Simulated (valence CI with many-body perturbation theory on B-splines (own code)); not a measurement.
At XXII: E2, M1 decay

Computed by configuration interaction combined with many-body perturbation theory (CI+MBPT): four valence electrons over a frozen Dirac-Fock core [Kr] 4d10 4f14, radial functions for each j: 11 s, 11 p, 9 d, 7 f, 5 g, 2 h, 1 i, with the one-electron correlation potential Σ1, the two-electron term Σ2, the three-electron term Σ3, Breit, model QED; selected CI, second order for the rest (own B-spline code, finite nucleus).

No measured spectrum was set against this ion. As an estimate, levels hold to about 250 cm⁻¹ or 0.2 % of their energy and the worst to 1 %, as in measured heavy ions of charge 2 to 7. The list stops below the first excitations out of the core.

Lines 1 to 8 of 8 in falling wavelength, among levels below 678670 cm⁻¹, chosen from the decays that carry over 1 % of a level's rate. Wavelengths and rates use the calculated energies, so an error of 1000 cm⁻¹ moves a line at 324.8 Å by 0.32 % and its rate by three times that or more. Electric multipoles are in the length gauge, E1 and E2 with the static RPA response of the core. Weak lines are less certain than strong ones. Lines between different terms over intervals too small for the method are left out, as are lines whose strength nearly cancels.

Levels are named by their leading jj configuration (3d3/2^4 stands for four electrons in 3d with j = 3/2), which in mixed levels can hold well under half, so a name can repeat and another be missing.

| λ vac (Å) | Upper | Lower | Type | A (s⁻¹) | Branch % |
| --- | --- | --- | --- | --- | --- |
| 340.2 | (5s^2 5p1/2 5p3/2) J=1 | (5s^2 5p1/2^2) J=0 | M1 | 3.15e+05 | 100.0 |
| 324.8 | (5s^2 5p3/2^2) J=2 | (5s^2 5p1/2 5p3/2) J=2 | M1 | 2.67e+05 | 44.0 |
| 324.8 | (5s^2 5p3/2^2) J=2 | (5s^2 5p1/2 5p3/2) J=2 | E2 | 3.86e+04 | 6.4 |
| 320.9 | (5s^2 5p1/2 5p3/2) J=2 | (5s^2 5p1/2^2) J=0 | E2 | 2.06e+04 | 99.9 |
| 307.2 | (5s^2 5p3/2^2) J=2 | (5s^2 5p1/2 5p3/2) J=1 | M1 | 2.81e+05 | 46.4 |
| 307.2 | (5s^2 5p3/2^2) J=2 | (5s^2 5p1/2 5p3/2) J=1 | E2 | 1.95e+04 | 3.2 |
| 288.5 | (5s^2 5p3/2^2) J=0 | (5s^2 5p1/2 5p3/2) J=2 | E2 | 9.19e+04 | 11.3 |
| 274.5 | (5s^2 5p3/2^2) J=0 | (5s^2 5p1/2 5p3/2) J=1 | M1 | 7.23e+05 | 88.7 |

The run behind this took 97 s on one thread of AMD EPYC 7B13 (Zen 3). The host was shared with other jobs, which can slow a run.
